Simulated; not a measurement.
Gas-phase electronic energies from the program, PBE0-D4/def2-TZVP geometries. CCSD(T)/CBS is the MP2 limit (def2-TZVPP, def2-QZVPP) plus CCSD(T) − MP2 in def2-TZVPP, frozen cores. Functionals use def2-TZVPP. B3LYP here is the variant with VWN-RPA as its local correlation; programs differ in this. One conformer a species, not always the lowest.

`OB(Cl)C[SiH3]` + `FB1CN1` → `[SiH3]B1CN1` + `OB(Cl)CF`  (redistribution)

`OB(Cl)C[SiH3]`:

Z-matrix (Å, degrees):
```
C
Si 1 1.884
B 1 1.548 2 112.0
H 1 1.094 2 107.2 3 121.3
H 1 1.093 2 106.4 3 -122.0
H 2 1.487 1 110.3 3 -58.4
H 2 1.487 1 109.8 3 -178.2
H 2 1.486 1 110.4 3 61.8
Cl 3 1.784 1 120.4 2 -82.4
O 3 1.349 1 121.0 2 95.5
H 10 0.962 3 113.5 1 -177.6
```

`FB1CN1`:

```xyz
7

F    -0.852   -0.238    2.060
B    -0.343   -0.059    0.862
C     0.038   -0.524   -0.558
N     0.255    0.827    0.049
H    -0.693   -0.573   -1.365
H     0.935   -1.110   -0.754
H     0.661    1.677   -0.293
```

`[SiH3]B1CN1`:

Z-matrix (Å, degrees):
```
Si
B 1 1.987
H 1 1.489 2 109.6
H 1 1.489 2 109.8 3 118.4
H 1 1.488 2 112.7 3 -120.7
C 2 1.575 1 153.9 3 -60.7
N 2 1.344 1 146.9 3 119.0
H 6 1.089 2 121.1 1 -78.6
H 6 1.089 2 121.2 1 78.2
H 7 1.003 2 155.9 1 0.3
```

`OB(Cl)CF`:

```xyz
8

O     1.639   -0.381    0.419
B     0.638    0.000   -0.401
Cl    1.050    0.370   -2.060
C    -0.852    0.111    0.113
F    -1.755    0.509   -0.848
H     1.365   -0.574    1.320
H    -0.904    0.825    0.947
H    -1.181   -0.859    0.511
```

```
             level  ΔE (kcal/mol)  difference from CCSD(T)/CBS
         revPBE-D4           53.4                         -3.8
           BLYP-D4           54.3                         -2.9
          BHLYP-D4           57.6                          0.4
           ωB97X-V           55.0                         -2.2
          PBE-QIDH           57.9                          0.7
               PBE           52.8                         -4.4
              PBE0           54.7                         -2.5
             B3LYP           54.7                         -2.5
             BHLYP           56.8                         -0.4
RPA@PBE/def2-TZVPP           53.9                         -3.3
       HF/def2-SVP           57.9                          0.7
      MP2/def2-SVP           61.0                          3.8
  CCSD(T)/def2-SVP           57.0                         -0.2
    MP2/def2-TZVPP           60.3                          3.1
SCS-MP2/def2-QZVPP           58.7                          1.5
    CCSD/CBS(def2)           57.4                          0.2
       CCSD(T)/CBS           57.2                            0
```

Largest T1 diagnostic among the species: 0.014.

From r2SCAN to r2SCAN0 (25 % exact exchange), in def2-TZVPP and without D4, ΔE moves by +1.2 kcal/mol. Leaving LDA and LC-ωPBE aside and taking each functional with its dispersion term where it has one, the values spread over 4.5 kcal/mol, from revPBE-D4 to PBE-QIDH. LDA lies +2.1 kcal/mol from PBE without D4. The D4 term adds +1.0 kcal/mol with B3LYP and +0.5 kcal/mol with PBE0; it sums over pairs of atoms, weighted by their polarisabilities, and B3LYP, whose exchange is more repulsive, gets the larger term.

CCSD(T)/CBS has its own doubt, a few kJ/mol and more with outer-core shells, so smaller differences from it don't rank the levels.

Wall times of runs on species here (7 to 11 atoms): revPBE-D4/def2-TZVPP single point (4 runs), 1.4 to 2.8 s each; PBE-D4/def2-TZVPP single point (4 runs), 1.7 to 3.2 s each; PBE0-D4/def2-TZVPP single point (4 runs), 1.8 to 3.3 s each; wB97X-V/def2-TZVPP single point (4 runs), 5.5 to 10 s each; PBE0-D4/def2-TZVP relaxation (4 runs), 15 to 34 s each; PBE0-D4/def2-TZVP vibrational analysis (4 runs), 56 s to 2.5 min each. They ran on 2 to 4 threads of Arm Neoverse V1 or Arm Neoverse V2 (where recorded). Some hosts were shared, and the program was a development build.
